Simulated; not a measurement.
Reactions of `B[SiH](F)CC`.

Calculated with an electronic-structure code (gas phase, PBE0-D4/def2-TZVP geometries, no zero-point term in ΔE). CCSD(T)/CBS adds triple-zeta CCSD(T) − MP2 to the extrapolated MP2 energy (def2 sets, frozen cores). This one scheme is used for every species. Functionals use def2-TZVPP. def2 core potentials past Kr. For Br, Ge, I, Sn outer-core shells are correlated without core-valence functions, which leaves a few kJ/mol of doubt a bond. Scalar relativity is left out up to krypton. One conformer a species, not always the lowest.

```csv
reaction,MP2/CBS(def2) (kJ/mol),r2SCAN-D4 (kJ/mol),HF/CBS(def2) (kJ/mol)
`B[SiH](F)CC` + `[SiH3]CC[SiH3]` → `BCC[SiH3]` + `CC[SiH](F)[SiH3]`,-29,-34,-18
`B[SiH](F)CC` + Br₂ → `CC[SiH](F)Br` + `BBr`,-340,-317,-316
`B[SiH](F)CC` + `C[SiH2]N[SiH3]` → `BN([SiH3])[SiH2]C` + `CC[SiH2]F`,-165,-155,-151
`B[SiH](F)CC` + `C=O` → `CC[SiH2]F` + `BC=O`,-26,-30,-9
`B[SiH](F)CC` + `N[SiH2]F` → `BN[SiH2]F` + `CC[SiH2]F`,-166,-158,-164
`B[SiH](F)CC` + `C[NH][SnH]([F])[Cl]` → `B[SiH2]F` + `CC[N](C)[SnH]([F])[Cl]`,50,55,60
`B[SiH](F)CC` + `ClCI` → `CC[SiH](F)I` + `BCCl`,-192,-186,-193
`B[SiH](F)CC` + `F[SiH2]O[SiH2][SiH3]` → `CC[SiH](F)[SiH3]` + `B[SiH2]O[SiH2]F`,-1,-2,-2
`B[SiH](F)CC` + `[CH3][GeH2][Cl]` → `B[CH2][GeH2][Cl]` + `CC[SiH2]F`,-53,-44,-44
`B[SiH](F)CC` + `[AlH2][NH][SiH3]` → `CC[SiH](F)[AlH2]` + `BN[SiH3]`,-41,-46,-37
```

Problem. Give the CCSD(T)/CBS values in the same order. (An estimate is asked.)

Solution. The program gave: -28, -319, -157, -21, -160, 50, -181, -1, -46, -44 kJ/mol.

Largest T1 diagnostic: 0.021, for `BC=O`.

Wall times of runs on species here (2 to 16 atoms): PBE0-D4/def2-TZVPP single point (27 runs), 0.35 to 6.5 s each on 2 to 4 threads, plus one NVIDIA H100 GPU for 2 of the runs; PBE0-D4/def2-TZVP vibrational analysis (19 runs), 4 s to 11 min each on 2 to 4 threads, plus one NVIDIA H100 GPU for 3 of the runs. They ran on various AMD EPYC, Arm Neoverse and Intel Xeon processors (where recorded). Some hosts and some GPUs were shared with other jobs. The program was a development build.
